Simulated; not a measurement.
Ionisation ladder of californium, from Cf44+ to Cf65+. Each ion is in the ground configuration listed by NIST, and IE = E(next ion) - E(this ion). All-electron calculation, scalar-relativistic Kohn-Sham, r2SCAN, spin-polarised, spherical densities, finite nucleus; open shells are filled with parallel spins first (spin-orbit coupling, left out, can overturn this in heavy ions); meta-GGA in the generalised Kohn-Sham scheme; Fermi nuclear charge, rms radius 5.84 fm (estimated from 0.836 A^(1/3) + 0.57 fm). Program: a radial shooting solver on a logarithmic mesh with Libxc functionals.

| species | configuration | E (hartree) | IE, Delta-SCF (eV) | IE, NIST (eV) | kind | error (eV) |
|---|---|---|---|---|---|---|
| Cf44+ | [Kr] 4d10 4f8 | -31757.1429 | 2191.6 | 2130 | theory | +61.6 |
| Cf45+ | [Kr] 4d10 4f7 | -31676.6015 | 2293.0 | 2220 | theory | +73.0 |
| Cf46+ | [Kr] 4d10 4f6 | -31592.3344 | 2371.3 | 2320 | theory | +51.3 |
| Cf47+ | [Kr] 4d10 4f5 | -31505.1897 | 2450.5 | 2410 | theory | +40.5 |
| Cf48+ | [Kr] 4d10 4f4 | -31415.1355 | 2530.5 | 2490 | theory | +40.5 |
| Cf49+ | [Kr] 4d10 4f3 | -31322.1406 | 2611.4 | 2580 | theory | +31.4 |
| Cf50+ | [Kr] 4d10 4f2 | -31226.1750 | 2693.0 | 2670 | theory | +23.0 |
| Cf51+ | [Kr] 4d10 4f1 | -31127.2100 | 2775.3 | 2750 | theory | +25.3 |
| Cf52+ | [Kr] 4d10 | -31025.2186 | 3223.8 | 3186 | theory | +37.8 |
| Cf53+ | [Kr] 4d9 | -30906.7447 | 3300.2 | 3261 | theory | +39.2 |
| Cf54+ | [Kr] 4d8 | -30785.4663 | 3376.6 | 3340 | theory | +36.6 |
| Cf55+ | [Kr] 4d7 | -30661.3772 | 3453.2 | 3424 | theory | +29.2 |
| Cf56+ | [Kr] 4d6 | -30534.4734 | 3529.9 | 3503 | theory | +26.9 |
| Cf57+ | [Kr] 4d5 | -30404.7518 | 3635.0 | 3581 | theory | +54.0 |
| Cf58+ | [Kr] 4d4 | -30271.1680 | 3714.5 | 3747 | theory | -32.5 |
| Cf59+ | [Kr] 4d3 | -30134.6638 | 3794.1 | 3828 | theory | -33.9 |
| Cf60+ | [Kr] 4d2 | -29995.2333 | 3873.8 | 3915 | theory | -41.2 |
| Cf61+ | [Kr] 4d1 | -29852.8729 | 3953.6 | 3998 | theory | -44.4 |
| Cf62+ | [Kr] | -29707.5794 | 4446.8 | 4329 | theory | +117.8 |
| Cf63+ | [Ar] 3d10 4s2 4p5 | -29544.1640 | 4524.4 | 4407 | theory | +117.4 |
| Cf64+ | [Ar] 3d10 4s2 4p4 | -29377.8966 | 4599.5 | 4494 | theory | +105.5 |
| Cf65+ | [Ar] 3d10 4s2 4p3 | -29208.8671 | 4707.1 | 4570 | theory | +137.1 |

Reference values: NIST Atomic Spectra Database (exp. = measured, semi-emp. = semi-empirical, theory = theoretical value adopted there). The ionisation energy per charge of the ion left behind rises most, in proportion, at Cf52+ ([Kr] 4d10), from 53.372 to 60.827 eV. Open shells are spherical and high-spin; term and fine-structure splittings are not resolved. Spin-orbit splitting is averaged out at the scalar-relativistic level.

Time and hardware: 23 timed runs behind this needed 0.15 to 0.22 s of wall time each (median 0.18 s), on one thread (processor not recorded).
